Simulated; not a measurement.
System: C₃H₈S, charge 0, singlet. C3H8S (propane-2-thiol, SMILES CC(C)S).
B3LYP-D3(BJ)/def2-TZVP minimum from the program:
```xyz
12

C      0.1420     1.5627    -0.5871
C     -0.3138     0.3858     0.2672
C     -1.6555    -0.1760    -0.1875
S      0.9755    -0.9220     0.3763
H     -0.6067     2.3594    -0.5665
H      0.2733     1.2546    -1.6269
H      1.0893     1.9665    -0.2320
H     -0.3980     0.7119     1.3072
H     -1.5891    -0.5469    -1.2129
H     -1.9766    -0.9991     0.4495
H     -2.4217     0.6037    -0.1630
H      0.9854    -1.2329    -0.9319
```
Charge 0, spin multiplicity 1.

Atomisation energy term by term, kcal/mol (programs: the program). Radicals and triplets start from unrestricted determinants; spin-orbit coupling is neglected. Correlated methods leave the cores frozen. Rows without X2C or -DK are non-relativistic. CBS(X,Y): correlation extrapolated as X^-3, Hartree-Fock from the larger set. A bracket is a step between two methods taken in the basis named. '+ core + X2C': CCSD(T) terms for core correlation (cc-pwCVTZ, 1s frozen past Ne) and scalar relativity (cc-pVTZ-DK). For partners of very few electrons the exact lower level stands in for a higher one.

| term | basis | kcal/mol |
|---|---|---|
| Hartree-Fock | cc-pV(Q+d)Z | 799.86 |
| CCSD correlation | CBS(cc-pV(T+d)Z,cc-pV(Q+d)Z) | 250.90 |
| (T) | CBS(cc-pV(T+d)Z,cc-pV(Q+d)Z) | 14.51 |
| CCSDT(Q) - CCSD(T) | cc-pV(D+d)Z | 0.48 |
| core correlation | cc-pwCVTZ | 3.78 |
| scalar relativity | X2C, cc-pVTZ-DK | -0.94 |
| sum: De |  | 1068.6 |
